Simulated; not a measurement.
Input (RI-MP2/def2-QZVPPD):
A basis named .json is the Basis Set Exchange file of that set.

Input:
```yaml
crystal:
  periodic: [false, false, false]
  atoms:
    - {symbol: Sn, position_ang: [-0.00000000, -0.00000000, -1.34613094]}
    - {symbol: I, position_ang: [0.00000000, 0.00000000, 1.26993485]}
basis:
  gaussian:
    orbitals: def2-QZVPPD.json
    fitting: {mean_field: def2-universal-jkfit, correlation: def2-QZVPPD-RIFIT.json}
total_charge: 1
magnetization: {spin_polarized: true, initial_magnetization: 2}
correlation: {method: mp2, electrons: outside_noble_gas}
```

Output:

```
Functional definition: HF
integrals: 0.15 GiB planned
436 factors; integrals over basis functions are off by at most 9.5e-1 eV
584 factors; integrals over basis functions are off by at most 9.0e-1 eV
mean field: 0.53 GiB planned
mean field evaluation 1: about -13868.9133 eV, gradient 1.5e1 eV
mean field evaluation 2: about -13870.2119 eV, gradient 1.1e1 eV
mean field evaluation 4: about -13870.6981 eV, gradient 8.7e-1 eV
mean field evaluation 8: about -13868.4971 eV, gradient 1.4e1 eV
mean field evaluation 16: about -13870.7897 eV, gradient 5.0e-5 eV
mean field evaluation 32: about -13870.7141 eV, gradient 1.5e-6 eV
mean field evaluation 64: about -13870.7851 eV, gradient 1.6e-1 eV
mean field -13870.78972042 eV, -509.7421202663 hartree, gradient 1.4e-6 eV, S^2 2.029517; 13 other end points of the search recorded, 0 dependent functions left out
18 core orbitals not correlated
reference -13870.78972042 eV, -509.7421202663 hartree; 6, 4 occupied and 155, 157 virtual orbitals, 584 factors
second order -4.87732931 eV of doubles, -0.00000000 eV of singles
Total energy: -13875.66704972 eV, -509.9213588123 hartree
```

This state (charge 1, triplet) is run at the relaxed geometry of the species with charge 1 and multiplicity 1, and is a spin state other than that species' own.
